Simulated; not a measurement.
A set of 12 reactions (group exchange), with CCSD(T)/CBS values in kJ/mol:

```tsv
reaction	ΔE
`CCOC#N` + `OB1CO1` → `CC1OB1O` + `COC#N`	3.8
`C[S][GeH2][OH]` + `C/N=C\N` → `C/N=C(\C)N` + `[OH][GeH2][SH]`	-34.3
`[AlH2][CH2][GeH3]` + `C[SiH](Cl)Cl` → `Cl[SiH](Cl)C[CH2][GeH3]` + `[AlH3]`	71.5
`CC#CC#CC` + `CCC` → `CC#CCCC` + `C#CC`	27.5
`COC(=O)C(C)C(=O)OC` + `COC=O` → `COC(=O)C(=O)OC` + `CCC(=O)OC`	17.5
`O[SiH]([AlH2])CF` + `OC(F)(F)Cl` → `O[SiH](Cl)CF` + `O[C](F)(F)[AlH2]`	-176.6
`[SiH3][CH2][SbH2]` + `C=C(O)S` → `C=C(O)[SiH3]` + `S[CH2][SbH2]`	36.9
`CB(C)OC=O` + `C=CC(N)=O` → `CBOC=O` + `C=C(C)C(N)=O`	37.2
`CC[BH][SnH3]` + `CC1=CO1` → `[SnH3][C]1=CO1` + `CBCC`	-46.1
`C=[C](S)[AlH][OH]` + `FCCl` → `[OH][AlH][CH2]F` + `C=C(S)Cl`	46.0
`C=CC(O)=S` + SiH₄ → `C=CC([SiH3])=S` + H₂O	1.4
`BO[SiH](C)C` + `CCl` → `C[SiH](C)CCl` + `BO`	97.3
```

Gas-phase electronic energies from the program, PBE0-D4/def2-TZVP geometries. CCSD(T)/CBS is the MP2 limit (def2-TZVPP, def2-QZVPP) plus CCSD(T) − MP2 in def2-TZVPP, frozen cores. This one scheme is used for every species. Double bonds are as drawn, so ΔE can hold a change between cis and trans. DFT in def2-TZVPP. B3LYP here is the variant with VWN-RPA as its local correlation; programs differ in this. Elements past krypton have def2 core potentials. For Ge, Sb, Sn outer-core shells are correlated without core-valence functions, which leaves a few kJ/mol of doubt a bond. Scalar relativity is left out up to krypton. Each species was taken in one conformer, which may not be the lowest.

Give the mean, mean absolute and largest difference (level minus CCSD(T)/CBS, kJ/mol) for: PBE-D4, PBE0-D4, ωB97X-V, ωB97M-V, B2PLYP, PBE, r2SCAN, PBE0, B3LYP, HF/def2-TZVPP, SCS-MP2/def2-TZVPP, CCSD/def2-TZVPP, CCSD(T)/def2-TZVPP, HF/def2-QZVPP. (An estimate is asked.)

Computed: 
| level | mean | mean absolute | largest |
| --- | --- | --- | --- |
| PBE-D4 | 5.0 | 9.2 | 24.6 |
| PBE0-D4 | 4.4 | 6.8 | 18.0 |
| ωB97X-V | 2.1 | 4.1 | 23.6 |
| ωB97M-V | 1.2 | 3.6 | 18.1 |
| B2PLYP | 2.7 | 4.6 | 17.2 |
| PBE | 6.0 | 10.8 | 27.5 |
| r2SCAN | 6.3 | 8.2 | 26.1 |
| PBE0 | 5.3 | 8.3 | 22.6 |
| B3LYP | 4.5 | 7.8 | 24.4 |
| HF/def2-TZVPP | 4.6 | 9.1 | 30.3 |
| SCS-MP2/def2-TZVPP | -0.4 | 2.8 | -6.8 |
| CCSD/def2-TZVPP | 1.0 | 2.5 | 8.9 |
| CCSD(T)/def2-TZVPP | 0.9 | 2.1 | 7.1 |
| HF/def2-QZVPP | 4.5 | 9.3 | 29.1 |

The largest T1 diagnostic in the set is 0.029, for `CC1=CO1` (customary mark 0.02).

CCSD(T)/CBS is a level of theory with its own doubt, and the functionals carry their triple-zeta basis error, so these figures describe this set and don't rank the functionals.

Wall-clock times of runs on species here (3 to 20 atoms): PBE-D4/def2-TZVPP single point (48 runs), 0.25 to 5.5 s each on 2 to 4 threads, plus one NVIDIA H100 GPU for 4 of the runs; B97M-V/def2-TZVPP single point (40 runs), 0.55 to 16 s each on 2 to 4 threads, plus one NVIDIA H100 GPU for 4 of the runs; MP2/def2-QZVPP single point (41 runs), 6 to 40 s each on 2 to 4 threads, plus one NVIDIA H100 GPU for 5 of the runs; PBE0-D4/def2-TZVP vibrational analysis (39 runs), 0.8 s to 4.2 min each on 2 to 4 threads, plus one NVIDIA H100 GPU for 4 of the runs. They ran on various AMD EPYC, Arm Neoverse and Intel Xeon processors (where recorded). Some hosts and some GPUs were shared, and the program was a development build.
